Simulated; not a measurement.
Species: the europium ion Eu13+. Configuration: [Kr] 4d10 4f2 5s2. All-electron calculation, Dirac Kohn-Sham, BLYP, spin-unpolarised, spherical densities, finite nucleus; open shells fill j = l - 1/2 first; Fermi nuclear charge, rms radius 5.1115 fm. Program: a radial shooting solver on a logarithmic mesh with Libxc functionals.

X-ray form factor f0, the Fourier transform of the density (f0(0) = 50):

sin(theta)/lambda (1/angstrom),f0 (electrons)
0.05,49.768
0.1,49.086
0.15,47.993
0.2,46.549
0.25,44.830
0.3,42.913
0.4,38.790
0.5,34.684
0.6,30.911
0.8,24.832
1,20.655
1.25,17.327
1.5,15.071
2,11.395

The calculation behind this took 0.11 s on one thread (processor not recorded).
